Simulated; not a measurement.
Reaction (ligand exchange at the Si–O bond): `BO[SiH](C)C` + HI → `C[SiH](C)I` + `BO`

Gas-phase electronic energies from the program, PBE0-D4/def2-TZVP geometries. CBS: MP2 limit from def2 TZ/QZ plus the TZ coupled-cluster correction, frozen cores. This one scheme is used for every species. def2 core potentials past Kr. For I outer-core shells are correlated without core-valence functions, which leaves a few kJ/mol of doubt a bond. Each species was taken in one conformer, which may not be the lowest.

`BO[SiH](C)C`:

```xyz
14

B    -0.917   -1.125    1.906
O    -1.195   -0.438    0.788
Si   -0.342   -0.046   -0.591
C     1.395   -0.710   -0.525
C    -0.378    1.805   -0.751
H    -1.776   -1.226    2.739
H     0.169   -1.623    2.066
H    -1.085   -0.674   -1.716
H     1.918   -0.466   -1.454
H     1.405   -1.797   -0.409
H     1.960   -0.277    0.304
H     0.161    2.281    0.073
H     0.089    2.121   -1.688
H    -1.405    2.175   -0.743
```

HI:

Cartesian coordinates in Å:
```
I 0.730 0.337 0.035
H -0.730 -0.337 -0.035
```

`C[SiH](C)I`:

```xyz
11

C    -0.811   -0.427    1.307
Si    0.334    0.534    0.197
C     0.248   -0.027   -1.577
I     2.640    0.228    1.001
H    -0.578   -1.494    1.273
H    -1.847   -0.288    0.983
H    -0.725   -0.091    2.342
H     0.063    1.991    0.299
H     0.498   -1.087   -1.660
H    -0.764    0.122   -1.966
H     0.943    0.539   -2.199
```

`BO`:

```xyz
5

B     0.199   -0.258    0.266
O    -0.823    0.489   -0.195
H     0.022   -0.838    1.297
H     1.232   -0.326   -0.344
H    -0.630    0.933   -1.025
```

```csv
species,CCSD(T)/CBS(def2) energy (Eh)
`BO[SiH](C)C`,-470.67432
HI,-298.03592
`C[SiH](C)I`,-666.90817
`BO`,-101.80414
```

Problem. Work out ΔE.

Solution. ΔE = (-666.90817) + (-101.80414) − (-470.67432) − (-298.03592) = -0.00207 Eh = -5.4 kJ/mol.

Largest T1 diagnostic among the species: 0.014.

In def2-TZVPP, CCSD(T) changes the Hartree–Fock value by −7.8 kJ/mol (the triples alone add −2.5 kJ/mol) and MP2 changes it by −17.7 kJ/mol.

Wall-clock times of runs on species here (2 to 14 atoms): PBE0-D4/def2-TZVPP single point (4 runs), 0.35 to 3.7 s each; PBE0-D4/def2-TZVP relaxation (4 runs), 2 to 30 s each; PBE0-D4/def2-TZVP vibrational analysis (3 runs), 3.6 s to 2.9 min each; CCSD(T)/def2-TZVPP single point (4 runs), 0.8 s to 4.8 min each. They ran on 2 to 4 threads of Arm Neoverse V1 or Arm Neoverse V2 (where recorded). Some hosts were shared, so the times are rough. The program was a development build.
